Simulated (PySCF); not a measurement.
Cl5Nb, charge -1, doublet, at a GFN2-xTB geometry (such geometries of metal compounds can be far from the true shape) (the multiplicity is a formal guess) (core potentials on Nb).

Input for PySCF:
```python
from pyscf import gto, scf, dft

mol = gto.Mole()
mol.atom = '''
    Nb   -0.086054    0.018265    0.056237
    Cl    1.860399   -0.394879   -1.215788
    Cl    0.978582   -1.026299    2.000430
    Cl   -1.129222    1.058273   -1.901985
    Cl   -1.533659   -1.726720   -0.093998
    Cl    0.031444    2.045572    1.075710
'''
mol.basis = 'def2-svp'
mol.ecp = {'Nb': 'def2-svp'}
mol.charge = -1
mol.spin = 1
mol.verbose = 4
mol.build()

mf = dft.UKS(mol)
mf.xc = 'b3lyp'
mf = mf.density_fit(auxbasis='def2-universal-jkfit')
mf.kernel()
mf.analyze()
```

**Question.** What is the computed number of basis functions (PySCF with DF-B3LYP/def2-SVP)?

**Answer.** 121

**Question.** Give the HOMO energy at the level DF-B3LYP/def2-SVP.

**Answer.** -1.19 eV

**Question.** What nuclear repulsion energy does DF-B3LYP/def2-SVP give?

**Answer.** 668.2905 Eh

**Question.** Predict the total energy from DF-B3LYP/def2-SVP.

**Answer.** -2357.7251 Eh

**Question.** What is the computed <S^2> (DF-B3LYP/def2-SVP)?

**Answer.** 0.753

These values belong to the state on which the SCF converged, which isn't shown to be the lowest.
